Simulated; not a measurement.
The gradient vanishes at this geometry of C2H8Ge2 (open-chain CH3–GeH2–CH=GeH2, point group Cs), reached from a 1,3-digermetane ring with one H moved from C onto Ge.

```xyz
12

C      0.7283    -0.6271     1.5074
Ge     1.2210    -0.1263    -0.3319
C     -0.3128     0.4947    -1.3438
Ge    -1.9972     0.6253    -0.7510
H      0.3088     0.2342     2.0436
H      1.6197    -0.9731     2.0469
H      2.3041     0.9910    -0.2948
H      1.8559    -1.3511    -1.0526
H     -0.1469     0.7989    -2.3816
H     -0.0124    -1.4376     1.5022
H     -3.1606     1.1303    -1.6252
H     -2.4079     0.2407     0.6807
```
Charge 0, spin multiplicity 1.

**Question.** Minimum or saddle, according to PBE/def2-TZVP, restricted as run?

**Answer.** Minimum. Harmonic wavenumbers (cm⁻¹): 66, 101, 144, 195, 255, 388, 430, 440, 572, 601, 618, 693 (the lowest ones). Another start of this set ends 24.1 kcal/mol lower at this level (the intact 1,3-digermetane ring: bonds 4 C–Ge, 4 C–H, 4 Ge–H; D2h).
